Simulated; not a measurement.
Reactions of C₂H₆AlFSi, SMILES `C=C(F)[SiH2][AlH2]`.

Gas-phase electronic energies from the program, PBE0-D4/def2-TZVP geometries. CCSD(T)/CBS is the MP2 limit (def2-TZVPP, def2-QZVPP) plus CCSD(T) − MP2 in def2-TZVPP, frozen cores. This one scheme is used for every species. Functionals use def2-TZVPP. B3LYP here is the variant with VWN-RPA as its local correlation; programs differ in this. Each species was taken in one conformer, which may not be the lowest.

```tsv
reaction	PBE0-D4 (kJ/mol)	MP2/CBS(def2) (kJ/mol)	B3LYP-D4 (kJ/mol)
`C=C(F)[SiH2][AlH2]` + `CC(=N)O` → `C/C(O)=[N]\[AlH2]` + `C=C(F)[SiH3]`	-77	-100	-96
`C=C(F)[SiH2][AlH2]` + `N[SiH2]O[SiH3]` → `[AlH2][NH][SiH2]O[SiH3]` + `C=C(F)[SiH3]`	-91	-114	-106
`C=C(F)[SiH2][AlH2]` + `SBS` → `[AlH2][S]BS` + `C=C(F)[SiH3]`	-94	-114	-101
`C=C(F)[SiH2][AlH2]` + `O[SiH3]` → `[AlH2][SiH2]O[SiH3]` + `C=CF`	-90	-97	-100
`C=C(F)[SiH2][AlH2]` + `[SiH3]N[SiH3]` → `[AlH2][N]([SiH3])[SiH3]` + `C=C(F)[SiH3]`	-92	-116	-105
`C=C(F)[SiH2][AlH2]` + HCl → `C=C(F)Cl` + `[AlH2][SiH3]`	48	57	51
`C=C(F)[SiH2][AlH2]` + `[OH][AlH2]` → `[AlH2][O][SiH2][AlH2]` + `C=CF`	-92	-98	-102
`C=C(F)[SiH2][AlH2]` + H₂O → `O[SiH2][AlH2]` + `C=CF`	-72	-76	-80
`C=C(F)[SiH2][AlH2]` + NH₃ → `N[SiH2][AlH2]` + `C=CF`	-35	-38	-38
`C=C(F)[SiH2][AlH2]` + NH₃ → `[NH2][AlH2]` + `C=C(F)[SiH3]`	-83	-105	-99
```

Task: Give the CCSD(T)/CBS values in the same order. (Estimate.)

Result: the program gave: -88, -106, -103, -96, -106, 58, -98, -75, -36, -96 kJ/mol.

Largest T1 diagnostic: 0.014, for `SBS`.

Wall-clock times of runs on species here (2 to 13 atoms): PBE0-D4/def2-TZVPP single point (23 runs), 0.2 to 5.5 s each; PBE0-D4/def2-TZVP vibrational analysis (20 runs), 0.8 s to 2.8 min each. They ran on 2 to 4 threads of various AMD EPYC, Arm Neoverse and Intel Xeon processors (where recorded). Some hosts were shared with other jobs. The program was a development build.
